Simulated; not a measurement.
Removal energies from the rutherfordium ion Rf6+, [Rn] 5f12, by Delta-SCF beside the eigenvalue of the level emptied. Calculated with a radial shooting solver on a logarithmic mesh with Libxc functionals: scalar-relativistic Kohn-Sham, r2SCAN, spin-polarised, spherical densities, finite nucleus; meta-GGA in the generalised Kohn-Sham scheme; Fermi nuclear charge, rms radius of each element as measured or else 0.836 A^(1/3) + 0.57 fm. Open shells are filled with parallel spins first.

5f: final configuration [Rn] 5f11; Delta-SCF (eV) 105.43; -eigenvalue (eV) 95.114
6p: final configuration [Hg] 5f12 6p5; Delta-SCF (eV) 112.76; -eigenvalue (eV) 105.33
6s: final configuration [Xe] 4f14 5d10 5f12 6s1 6p6; Delta-SCF (eV) 162.12; -eigenvalue (eV) 153.61
5d: final configuration [Xe] 4f14 5d9 5f12 6s2 6p6; Delta-SCF (eV) 264.00; -eigenvalue (eV) 252.61

Run times: 5 timed runs behind this needed 0.37 to 0.39 s of wall time each (median 0.39 s), on one thread (processor not recorded).
